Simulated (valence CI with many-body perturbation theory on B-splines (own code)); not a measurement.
# Bk¹⁵⁺: calculated level list

Calculated by configuration interaction combined with many-body perturbation theory (CI+MBPT): four valence electrons over a frozen Dirac-Fock core [Xe] 4f14 5d10, radial functions for each j: 7 s, 7 p, 7 d, 7 f, 4 g, 2 h, with the one-electron correlation potential Σ1, the two-electron term Σ2, the three-electron term Σ3, Breit, model QED; selected CI, second order for the rest, scaled by the run's own slope (own B-spline code, finite nucleus).

No measured spectrum was set against this ion. As an estimate, terms of the open shell hold to a few per cent of their energy, and close levels can change places; configurations with another count of f electrons can be misplaced by thousands of cm⁻¹. Among the levels kept, up to 290 cm⁻¹ of a level comes from second order outside the variational space, and about a tenth of that is noise between levels of different J, which matters for small intervals.

Levels 1 to 45 of 214, with energies above the lowest level, (6s^2 6p1/2^2) J=0. "Leading %" is the weight of the configuration and term that name the level; weights of strongly mixed levels are sums over their largest components and can fall short. In the jj column 3d3/2^4 stands for four electrons in 3d with j = 3/2.

```
No.  Configuration  Term  J  E (cm⁻¹)  Leading %                   Leading jj      g    Second component
  1        6s2 6p2    3P  0       0.0         69          6s^2 6p1/2^2 (97 %)            28 % 6s2 6p2 1S
  2      5f 6s2 6p    3G  3     20397         71      5f5/2 6s^2 6p1/2 (99 %)  0.828   20 % 5f 6s2 6p 1F
  3      5f 6s2 6p    3F  2     28145         48      5f5/2 6s^2 6p1/2 (95 %)  0.866   28 % 5f 6s2 6p 1D
  4      5f 6s2 6p    3D  3     42607         49      5f7/2 6s^2 6p1/2 (98 %)  1.188   32 % 5f 6s2 6p 3F
  5      5f 6s2 6p    3G  4     43855         38      5f7/2 6s^2 6p1/2 (89 %)  1.081   26 % 5f 6s2 6p 1G
  6        5f2 6s2    3H  4     58680         86          5f5/2^2 6s^2 (89 %)  0.830      8 % 5f2 6s2 1G
  7        5f2 6s2    3F  2     68189         80          5f5/2^2 6s^2 (85 %)  0.731     14 % 5f2 6s2 1D
  8        5f2 6s2    3H  5     74153         99      5f5/2 5f7/2 6s^2 (99 %)  1.032                    
  9        5f2 6s2    3F  3     80398         98      5f5/2 5f7/2 6s^2 (98 %)  1.083                    
 10        5f2 6s2    3F  4     81902         44      5f5/2 5f7/2 6s^2 (91 %)  1.098     41 % 5f2 6s2 1G
 11        5f2 6s2    3H  6     86840         85          5f7/2^2 6s^2 (51 %)  1.142     14 % 5f2 6s2 1I
 12        5f2 6s2    3P  0     93719         88          5f5/2^2 6s^2 (82 %)             9 % 5f2 6s2 1S
 13        5f2 6s2    1D  2     94052         45      5f5/2 5f7/2 6s^2 (83 %)  1.149     39 % 5f2 6s2 3P
 14        5f2 6s2    3F  4     98391         53          5f7/2^2 6s^2 (98 %)  1.128     43 % 5f2 6s2 1G
 15        5f2 6s2    3P  1    100590         98      5f5/2 5f7/2 6s^2 (98 %)  1.500                    
 16        5f2 6s2    1I  6    104810         85      5f5/2 5f7/2 6s^2 (51 %)  1.022     14 % 5f2 6s2 3H
 17        5f2 6s2    3P  2    114550         59          5f7/2^2 6s^2 (92 %)  1.285     37 % 5f2 6s2 1D
 18        5f2 6s2    1S  0    148610         88          5f7/2^2 6s^2 (83 %)            10 % 5f2 6s2 3P
 19        6s2 6p2    3P  1    184700         98      6s^2 6p1/2 6p3/2 (98 %)  1.500                    
 20        6s2 6p2    1D  2    192410         57      6s^2 6p1/2 6p3/2 (90 %)  1.146     32 % 6s2 6p2 3P
 21      5f 6s2 6p    3F  3    210640         42      5f5/2 6s^2 6p3/2 (97 %)  0.974   30 % 5f 6s2 6p 1F
 22      5f 6s2 6p    3D  2    220100         48      5f5/2 6s^2 6p3/2 (93 %)  0.956   39 % 5f 6s2 6p 3F
 23      5f 6s2 6p    3G  4    220370         54      5f5/2 6s^2 6p3/2 (79 %)  1.103   30 % 5f 6s2 6p 3F
 24      5f 6s2 6p    3D  1    225270         99      5f5/2 6s^2 6p3/2 (99 %)  0.497                    
 25      5f 6s2 6p    3D  3    233430         47      5f7/2 6s^2 6p3/2 (97 %)  1.170   32 % 5f 6s2 6p 1F
 26      5f 6s2 6p    3G  5    234810         99      5f7/2 6s^2 6p3/2 (99 %)  1.199                    
 27      5f 6s2 6p    1G  4    237470         57      5f7/2 6s^2 6p3/2 (79 %)  1.103   41 % 5f 6s2 6p 3F
 28      5f 6s 6p2   5G°  2    241240         36      5f5/2 6s 6p1/2^2 (85 %)  0.613  34 % 5f 6s 6p2 3F°
 29      5f 6s 6p2   3F°  3    246290         27      5f5/2 6s 6p1/2^2 (84 %)  1.091  19 % 5f 6s 6p2 5G°
 30      5f2 6s 6p   5I°  4    250180         60      5f5/2^2 6s 6p1/2 (94 %)  0.706  21 % 5f2 6s 6p 3H°
 31      5f 6s2 6p    1D  2    251500         60      5f7/2 6s^2 6p3/2 (94 %)  1.047   30 % 5f 6s2 6p 3D
 32      5f2 6s 6p   5G°  2    263010         53      5f5/2^2 6s 6p1/2 (75 %)  0.586  14 % 5f2 6s 6p 3F°
 33      5f 6s 6p2   3F°  4    263150         23      5f7/2 6s 6p1/2^2 (80 %)  1.259  19 % 5f 6s 6p2 5D°
 34      5f2 6s 6p   5I°  5    264200         52      5f5/2^2 6s 6p1/2 (62 %)  0.956  14 % 5f2 6s 6p 5H°
 35      5f2 6s 6p   5H°  3    270480         22      5f5/2^2 6s 6p1/2 (60 %)  0.836  15 % 5f2 6s 6p 3G°
 36      5f2 6s 6p   5G°  3    272730         48  5f5/2 5f7/2 6s 6p1/2 (72 %)  0.996  19 % 5f2 6s 6p 5F°
 37      5f2 6s 6p   3G°  4    275130         29  5f5/2 5f7/2 6s 6p1/2 (54 %)  1.000  27 % 5f2 6s 6p 5H°
 38      5f2 6s 6p   5H°  3    275750         23      5f7/2 6s 6p1/2^2 (47 %)  0.840  16 % 5f2 6s 6p 3G°
 39      5f2 6s 6p   3G°  5    275900         20  5f5/2 5f7/2 6s 6p1/2 (69 %)  1.095  18 % 5f2 6s 6p 5G°
 40      5f2 6s 6p   5F°  1    276420         41      5f5/2^2 6s 6p1/2 (75 %)  0.378  41 % 5f2 6s 6p 3D°
 41      5f2 6s 6p   5G°  4    278000         20  5f5/2 5f7/2 6s 6p1/2 (55 %)  1.119  13 % 5f2 6s 6p 5F°
 42      5f2 6s 6p   3D°  2    278230         26      5f5/2^2 6s 6p1/2 (76 %)  1.048  19 % 5f2 6s 6p 5F°
 43      5f2 6s 6p   5I°  6    280950         38  5f5/2 5f7/2 6s 6p1/2 (75 %)  1.119  30 % 5f2 6s 6p 5H°
 44      5f2 6s 6p   3D°  3    284170         21      5f5/2^2 6s 6p1/2 (52 %)  1.193  19 % 5f2 6s 6p 5D°
 45      5f2 6s 6p   3D°  2    288180         21  5f5/2 5f7/2 6s 6p1/2 (78 %)  1.326  13 % 5f2 6s 6p 5P°
```

Where two levels of one J and parity lie close, their mixing, g and order are uncertain.

The ionisation energy to 6s2 6p 2P°_1/2 of the next ion comes out as 275.98 eV (NIST: 279 ± 14 eV (theoretical)). All 214 levels together are meant to be complete up to 473530 cm⁻¹.

Timing: the calculation behind this took 5.9 min on one thread of Intel Xeon at 2.3 GHz. The host was shared with other jobs.
